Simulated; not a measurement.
All-electron atom: Fl in [Rn] 5f14 6d9 7s2 7p2 7d1 (a chosen configuration; the ground configuration is not known). Calculated with a radial shooting solver on a logarithmic mesh with Libxc functionals: Dirac Kohn-Sham, revPBE, spin-unpolarised, spherical densities, point nucleus; open shells fill j = l - 1/2 first.

Spin-orbit splittings of the eigenvalues, e(l+1/2) - e(l-1/2), with zeta = 2 splitting/(2l+1) and mean radii in bohr:

shell  occ.  splitting (eV)  zeta (eV)  <r> j=l-1/2  <r> j=l+1/2
2p        6           12110       8071      0.02983      0.04370
3p        6            2940       1960      0.09506       0.1198
3d       10           485.4      194.2       0.1020       0.1086
4p        6           842.6      561.7       0.2167       0.2616
4d       10           131.9      52.77       0.2527       0.2644
4f       14           39.03      11.15       0.2435       0.2489
5p        6           244.1      162.7       0.4432       0.5304
5d       10               ?          ?       0.5586       0.5838
5f       14           7.361      2.103       0.6667       0.6824
6p        6           53.28      35.52       0.9376        1.163
6d        9           4.459      1.784        1.466        1.570
7p        2           5.249      3.500        2.526        3.490
7d        1         0.02844    0.01138        9.715        10.02

Estimate the 5d splitting.

Answer. 33.75 eV (zeta = 13.50 eV).

Time and hardware: the run behind this took 0.22 s on one thread (processor not recorded).
